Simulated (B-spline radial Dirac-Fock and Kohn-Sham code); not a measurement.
Th: non-radiative channels of the N4 vacancy

System: neutral thorium, [Rn] 5f2 6d2 (an excited configuration).

Model: one-electron (LDA, Dirac) transition rates at Dirac-Fock energies. Program: a radial finite-basis atomic code. Kinetic energies are configuration averages from the vacuum level; the two-hole energies are estimated from single-hole states.

| transition | kinetic energy (eV) | width (meV) | share (%) |
| --- | --- | --- | --- |
| N4-N6N7 | 10.71 | 157 | 2.5 |
| N4-N6O1 | 60.69 | 737 | 12.0 |
| N4-N6O2 | 123.9 | 640 | 10.4 |
| N4-N6O3 | 171.4 | 800 | 13.0 |
| N4-N6O4 | 267.5 | 772 | 12.5 |
| N4-N6O5 | 274.4 | 800 | 13.0 |
| N4-N7O4 | 276.5 | 841 | 13.6 |
| N4-N6P1 | 319.9 | 137 | 2.2 |
| N4-N6P3 | 347.3 | 110 | 1.8 |
| N4-O4O5 | 525.3 | 128 | 2.1 |

Coster-Kronig rates are the weakest part of this model and often come out 1.5 to 2.5 times too large. The listed channels hold 83 % of the non-radiative rate. Summed by principal shells, of 6.16 eV in all: NNO 79.0 %, NOO 8.6 %, NNP 7.0 %, NNN 4.5 %, NOP 0.9 %.

Values without a named source are computed, but for edge energies of neutral atoms, which are taken from tables.
